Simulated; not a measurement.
Dispersion coefficients C6 (hartree bohr^6) between ground-configuration atoms and ions, from the Casimir-Polder integral (3/pi) of alpha_A(iw) alpha_B(iw). All-electron calculation, scalar-relativistic Kohn-Sham, LB94 model potential, spin-polarised, spherical densities, finite nucleus; open shells are filled with parallel spins first (spin-orbit coupling, left out, can overturn this in heavy ions); Fermi nuclear charge, rms radius of each element as measured or else 0.836 A^(1/3) + 0.57 fm. Program: a radial shooting solver on a logarithmic mesh with Libxc functionals. Response by self-consistent Sternheimer equations with the Hartree and adiabatic LDA kernel, the relativistic mass of each level held fixed and spin-orbit coupling left out. For heavy and open-shell atoms this level of theory can miss by tens of per cent.

\begin{tabular}{lrrrrrrr}
C6 & Pa & Pa+ & Pa2+ & Pa3+ & Pa4+ & Pa5+ & Pa6+ \\ \hline
Pa & 1949 &  &  &  &  &  &  \\
Pa+ & 1316 & 902.2 &  &  &  &  &  \\
Pa2+ & 480.0 & 344.4 & 153.7 &  &  &  &  \\
Pa3+ & 315.5 & 230.4 & 109.3 & 79.61 &  &  &  \\
Pa4+ & 244.4 & 180.9 & 89.28 & 65.88 & 54.94 &  &  \\
Pa5+ & 200.1 & 149.1 & 75.24 & 55.99 & 46.90 & 40.17 &  \\
Pa6+ & 167.8 & 125.4 & 63.96 & 47.83 & 40.16 & 34.46 & 29.62 \\
\end{tabular}

Static polarisabilities (bohr^3): Pa ([Rn] 5f2 6d1 7s2) 121.9, Pa+ ([Rn] 5f2 7s2) 71.34, Pa2+ ([Rn] 5f2 6d1) 19.75, Pa3+ ([Rn] 5f2) 11.73, Pa4+ ([Rn] 5f1) 7.887, Pa5+ ([Rn]) 6.160, Pa6+ ([Hg] 6p5) 5.091. The combination rule 2 Ca Cb / ((alpha_b/alpha_a) Ca + (alpha_a/alpha_b) Cb) gives 84.90 for Pa4+-Pa2+, against 89.28 from the integral.

Time and hardware: 7 timed runs behind this needed 1.4 to 4.3 s of wall time each (median 1.5 s), on one thread (processor not recorded).
